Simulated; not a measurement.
The gradient vanishes at this geometry of C2H6Cl2Si, reached from a start meant as [SiH3]CC(Cl)Cl but with the positions of Si and the neighbouring C exchanged.

```xyz
11

Si    -0.0140    -0.0649     0.8139
C     -1.5129    -0.4377    -0.2419
C      1.4688     0.4631    -0.2771
Cl     1.0618     1.9646    -1.1809
Cl     1.9173    -0.8752    -1.3926
H     -1.2996    -1.2550    -0.9444
H     -2.3578    -0.7396     0.3936
H     -1.8128     0.4487    -0.8174
H     -0.2629     1.0658     1.7618
H      0.4385    -1.2626     1.5883
H      2.3737     0.6930     0.2966
```
Charge 0, spin multiplicity 1.

Problem. A frequency calculation with PBE/def2-TZVP, restricted as run follows. What does it show?

Solution. Minimum, but of a different isomer, (dichloromethyl)methylsilane (SMILES C[SiH2]C(Cl)Cl). Vibrational wavenumbers (cm⁻¹): 66, 130, 131, 172, 239, 328 (the lowest ones). The intended structure (SMILES [SiH3]CC(Cl)Cl), relaxed in the conformer with both Cl atoms gauche to Si, lies 8.66 kcal/mol higher at this level.
